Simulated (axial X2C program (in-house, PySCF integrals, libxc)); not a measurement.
**Which molecule has these constants?**

Computed with an in-house relativistic program for diatomic molecules, spin-free (one-electron X2C) or two-component (2c: spin–orbit coupling with atomic mean-field Coulomb and Gaunt terms, which also bring small scalar terms), in Dyall basis sets with cores contracted in-house; open shells are unrestricted.

A two-component PBE0 calculation in a Dyall 3-zeta basis gave Re = 2.767 Å, ωe = 303.4 cm⁻¹, De = 2.26 eV, dipole magnitude 8.53 D, Ω = 3/2.

Problem. Which molecule is it?
A. CsC
B. CH
C. FrC
D. KC
E. RbC

Solution. C. The others have KC 2.515 Å and 358.0 cm⁻¹ (Ω = 3/2); CH 1.125 Å and 2846.6 cm⁻¹ (Ω = 1/2); RbC 2.623 Å and 323.6 cm⁻¹ (Ω = 3/2); CsC 2.707 Å and 311.2 cm⁻¹ (Ω = 3/2).

Each entry is the lowest single determinant of a limited PBE0 search at one distance. De goes to single-determinant-based atoms at the same level (for ions the charge split of lowest energy) and is withheld (n/a) where an atom does not fit its ground term or J level. Main or longest-lived isotopes. One determinant is a doubtful description, or other states lie close, for FrC, KC, CH, RbC, CsC; these need not be ground states, and all values refer to the states named. With several unpaired electrons the Ω given is that of one determinant, not necessarily of the lowest component. Some light 2c atoms are not at their ground J level, so De misses part of their lowering (0.04 eV or less). The functionals have no current term, which raises determinants with orbital currents.

Timing: 5 timed runs behind this (inputs of 2 atoms) took 0.8 to 12 s of wall time each (median 5.6 s), on one thread of various AMD EPYC and Arm Neoverse processors (where recorded). Some hosts were shared with other jobs.
